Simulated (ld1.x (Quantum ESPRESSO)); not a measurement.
## u(r) = r·R(r): atom against pseudo-atom (curium)

Columns: radius, all-electron u(r) and pseudo u(r) of the 6s shell (level -56.11 eV) of curium in the configuration [Xe] 4f14 5d10 5f7 6s2 6p6 6d1 7s2 7p0; PBEsol, scalar-relativistic, PAW scheme, ld1.x (Quantum ESPRESSO) 7.5.

```
r (bohr)  all-electron   pseudo
   0.195       -0.3111  -0.3206
   0.390        0.3186  -0.6094
   0.585        0.4645  -0.8389
   0.780       -0.2531  -0.9908
   0.975       -0.8248  -1.0572
   1.170       -1.0396  -1.0421
   1.365       -1.0101  -0.9596
   1.560       -0.8669  -0.8306
   1.755       -0.6933  -0.6792
   1.950       -0.5303  -0.5280
   2.145       -0.3938  -0.3941
   2.340       -0.2864  -0.2865
   2.535       -0.2053  -0.2053
   2.730       -0.1456  -0.1456
   2.925       -0.1024  -0.1024
   3.120       -0.0716  -0.0716
   3.315       -0.0498  -0.0498
   3.510       -0.0346  -0.0346
   3.705       -0.0239  -0.0239
   3.900       -0.0165  -0.0165
   4.095       -0.0113  -0.0113
   4.290       -0.0078  -0.0078
   4.485       -0.0053  -0.0053
   4.680       -0.0036  -0.0036
   4.875       -0.0025  -0.0025
   5.070       -0.0017  -0.0017
```

Question: How many radial nodes do the two functions have?

Answer: The all-electron 6s function has n − l − 1 = 5 (the table is too coarse to show those close to the nucleus); the pseudo-wave has 0, since the states of the same l below it are removed with the core.

Question: At about which radius was the pseudo-wave matched?

Answer: 2.45 bohr. The columns agree to 0.0005 from 2.15 bohr on; several derivatives are matched, so the curves merge somewhat inside the radius.

Question: Where does each function peak?

Answer: Outermost all-electron maximum near 1.17 bohr, pseudo maximum near 0.97 bohr (to the table’s step).

Question: Is the pseudo-wave norm-conserving?

Answer: No, it belongs to a PAW set: the norm inside the radius is not constrained, and the difference is carried by the augmentation charge.

Timing: the run behind this needed 1.9 s on one thread (processor not recorded).
